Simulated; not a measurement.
Reaction (substitution at a C–C bond): `BC[CH2][ZnH]` + H₂S → `S[CH2][ZnH]` + `BC`

Isolated molecules relaxed with PBE0-D4/def2-TZVP; ΔE leaves out vibrations. CCSD(T)/CBS is the MP2 limit (def2-TZVPP, def2-QZVPP) plus CCSD(T) − MP2 in def2-TZVPP, frozen cores. This one scheme is used for every species. Functionals use def2-TZVPP. B3LYP here is the variant with VWN-RPA as its local correlation; programs differ in this. Scalar relativity is left out up to krypton. Each species was taken in one conformer, which may not be the lowest.

`BC[CH2][ZnH]`:

Cartesian coordinates in Å:
```
B 0.938 -0.846 0.963
C 0.375 -0.717 -0.467
C -0.864 0.150 -0.698
Zn -0.827 1.875 0.230
H 1.661 -1.748 1.279
H 0.731 0.022 1.774
H 1.268 -0.236 -0.927
H 0.320 -1.681 -0.987
H -1.038 0.312 -1.767
H -1.751 -0.384 -0.337
H -0.812 3.251 0.936
```

H₂S:

Cartesian coordinates in Å:
```
S 0.022 -0.575 -0.230
H 0.802 0.121 0.611
H -0.824 0.454 -0.382
```

`S[CH2][ZnH]`:

Cartesian coordinates in Å:
```
S 0.668 1.007 -1.260
C 0.623 0.189 0.367
Zn -0.847 -1.092 0.362
H -0.615 1.398 -1.332
H 0.626 0.929 1.167
H 1.571 -0.353 0.424
H -2.025 -2.077 0.272
```

`BC`:

```xyz
7

B     0.582   -0.540    0.377
C    -0.496    0.353   -0.283
H     0.736   -0.543    1.566
H     1.330   -1.198   -0.290
H    -1.351    0.596    0.350
H     0.033    1.308   -0.452
H    -0.834    0.023   -1.268
```

```csv
level,ΔE (kJ/mol),difference from CCSD(T)/CBS
PBE-D4,-8.1,-1.2
r2SCAN-D4,-9.2,-2.3
PBE0-D4,-7.3,-0.4
B3LYP-D4,-8.5,-1.6
ωB97X-V,-6.6,0.3
ωB97M-V,-6.1,0.8
B2PLYP,-9.6,-2.7
PBE,-10.2,-3.3
r2SCAN,-10.0,-3.1
PBE0,-9.2,-2.3
B3LYP,-11.5,-4.6
HF/def2-TZVPP,-12.8,-5.9
MP2/def2-TZVPP,-5.0,1.9
SCS-MP2/def2-TZVPP,-6.0,0.9
CCSD/def2-TZVPP,-3.2,3.7
CCSD(T)/def2-TZVPP,-3.1,3.8
HF/def2-QZVPP,-13.1,-6.2
MP2/def2-QZVPP,-7.3,-0.4
SCS-MP2/def2-QZVPP,-8.2,-1.3
HF/CBS(def2),-13.2,-6.3
MP2/CBS(def2),-8.8,-1.9
CCSD/CBS(def2),-7.0,-0.1
CCSD(T)/CBS,-6.9,0
```

Largest T1 diagnostic among the species: 0.014.

In def2-TZVPP, CCSD(T) changes the Hartree–Fock value by +9.7 kJ/mol (the triples alone add +0.2 kJ/mol) and MP2 changes it by +7.8 kJ/mol.

CCSD(T)/CBS has its own doubt, a few kJ/mol, so smaller differences from it don't rank the levels.

Wall-clock times of runs on species here (3 to 11 atoms): PBE-D4/def2-TZVPP single point (4 runs), 0.2 to 3.1 s each on 2 to 4 threads; r2SCAN-D4/def2-TZVPP single point (4 runs), 0.45 to 7 s each on 2 to 4 threads; B3LYP-D4/def2-TZVPP single point (4 runs), 0.25 to 6 s each on 2 to 4 threads; wB97X-V/def2-TZVPP single point (4 runs), 0.45 to 11 s each on 2 to 4 threads; CCSD(T)/def2-QZVPP single point (2 runs), 6.5 to 8 s each on 2 threads, plus one NVIDIA H100 GPU for one of the runs; PBE0-D4/def2-TZVP vibrational analysis (3 runs), 2.9 s to 1.9 min each on 2 threads. They ran on AMD EPYC 7B13 or Arm Neoverse V1 (where recorded). Some hosts and some GPUs were shared, so the times are rough. The program was a development build.
